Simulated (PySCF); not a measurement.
Ligand exchange on a metal centre used in film growth or etching (Zn NH2-H). All species are isolated molecules in the gas phase. One relaxed conformer stands for each flexible species; it need not be the lowest.

The charge on the central atom (meta-Löwdin) from two functionals at the same geometries (PBE-D3(BJ)/def2-SVP), both in PySCF: PBE-D3(BJ)/def2-TZVP and B3LYP-D3(BJ)/def2-TZVP. B3LYP has the VWN-RPA correlation part, as in Gaussian. 

```tsv
species	PBE-D3(BJ)/def2-TZVP (e)	B3LYP-D3(BJ)/def2-TZVP (e)
0 of 2 NH2 replaced by H ([Zn(NH2)2])	1.07	1.12
1 of 2 NH2 replaced by H ([Zn(NH2)(H)])	0.94	0.98
2 of 2 NH2 replaced by H ([Zn(H)2])	0.83	0.87
```

Over these rows, drawn at random from the members with no instability flagged (it was tested for open shells, ions and some series alone), PBE minus B3LYP-D3(BJ): mean -0.04 e, from -0.05 e to -0.04 e.
